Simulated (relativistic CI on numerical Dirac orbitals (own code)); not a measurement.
Hyperfine structure of Pa LVII, mass number 231

Computed by Dirac-Coulomb-Breit CI, orbitals from a KLI potential per configuration, QED by a radiative potential, unscaled Slater integrals (own radial code, finite nucleus).

Configurations in the expansion (outside the closed core [Ar] 3d10): 4s2.4p5, 4s.4p6, 4s2.4p4.4d, 4s2.4p4.4f, 4s.4p5.4d, 4s.4p5.4f, 4s2.4p3.4d.4f, 4p6.4d, 4s.4p4.4d2, 4p6.4f, 4s.4p4.4f2, 4p5.4d2, 4p4.4d3, 4p4.4d2.4f. Double excitations out of closed p, d and f shells are left out; levels of such configurations are missing from the list, as are those of other unlisted configurations, and high levels can miss mixing partners.

Nuclear spin I = 3/2, μ = 1.99 μN, Q = -1.72 b (tables of Stone and Pyykkö). The electronic factors are computed for point nuclear moments, without core polarisation or the Bohr-Weisskopf and QED corrections.

```tsv
Level	E (cm⁻¹)	A (GHz)	B (GHz)
4s2.4p5 2P°_3/2	0	179.1	494
4s2.4p4.4d 4P_1/2	1723828	280	
4s2.4p4.4d 2D_3/2	1841284	95.88	-277
4s2.4p4.4d 4F_9/2	2180871	98.73	-125
4s2.4p4.4d 2P_1/2	2220581	-81.34	
4s2.4p5 2P°_1/2	2305711	2385	
4s2.4p4.4d 2D_5/2	2325234	50.26	-585
4s2.4p4.4d 2D_5/2	2428801	70.72	480
```

Levels with J = 0, under 50 % of one LS term, or S terms without an open s electron are left out. Small factors come from cancelling terms and can be off by tens of per cent or more.

At this charge energies of transitions that change n are usually good to better than 1 %, and those within a shell (Δn = 0) to a few per cent.

Problem. Give the hyperfine levels of 4s2.4p4.4d 4P_1/2 relative to its centre of gravity.

Solution. With K = F(F + 1) − I(I + 1) − J(J + 1), E = AK/2: F = 1: -350, F = 2: 210 GHz.

LS names give the leading component of a level, which can be under half, so a name can repeat, a term be missing and a line seem to break the LS rules.

Run time: the run behind this took 1.7 s of wall time on one thread of Arm Neoverse V1. The host was shared with other jobs.
